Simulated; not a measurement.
Total energies of [SnMe3]- (C₃H₉Sn⁻) from the program at PBE0-D4/def2-TZVPD, gas phase (1 Eh = 27.2114 eV = 2625.5 kJ/mol). The reference geometry is relaxed at PBE0-D4/def2-SVPD.

```json
{"state": "charge -1 singlet", "geometry": "reference", "energy (Eh)": "-333.96184"}
{"state": "charge 0 doublet", "geometry": "reference", "energy (Eh)": "-333.88891"}
{"state": "charge 0 doublet", "geometry": "relaxed at PBE0-D4/def2-SVPD", "energy (Eh)": "-333.90967"}
```

In the def2 sets Sn takes a core potential; there is no spin–orbit coupling.

Task: Work out the vertical ionisation energy to the doublet.

Result: E(charge 0 doublet) − E(charge -1 singlet) = -333.88891 − (-333.96184) = 0.07293 Eh = 1.98 eV. For comparison, −ε of the highest occupied level is 0.32 eV at this level, 1.66 eV less.

Task: How much does the charge 0 doublet relax, and what is the adiabatic ionisation energy?

Result: Relaxation: -333.88891 − (-333.90967) = 0.02076 Eh = 0.56 eV. Adiabatic ionisation energy: 0.05217 Eh = 1.42 eV, without zero-point energy.

Cost: 3 timed runs behind this (PBE0-D4/def2-TZVPD single point; inputs of 13 atoms) took 3.5 to 7.5 s of wall time each, on 4 threads of Arm Neoverse V1. The hosts were shared, so the times are rough. The program was a development build.
